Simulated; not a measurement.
V, 23 electrons, occupied as [Ar] 3d3.5 4s1.5 (fractional occupations, a model configuration). Calculated with a radial shooting solver on a logarithmic mesh with Libxc functionals: Dirac Kohn-Sham, BLYP, spin-unpolarised, spherical densities, point nucleus; open shells are shared between the two j in proportion to 2j + 1.

Spin-orbit splittings of the eigenvalues, e(l+1/2) - e(l-1/2), with zeta = 2 splitting/(2l+1) and mean radii in bohr:

shell  occ.  splitting (eV)  zeta (eV)  <r> j=l-1/2  <r> j=l+1/2
2p        6           7.110      4.740       0.2722       0.2749
3p        6          0.8281     0.5521        1.017        1.026
3d      3.5         0.06044    0.02417        1.557        1.566

The run behind this took 0.1 s (wall time) on one thread (processor not recorded).
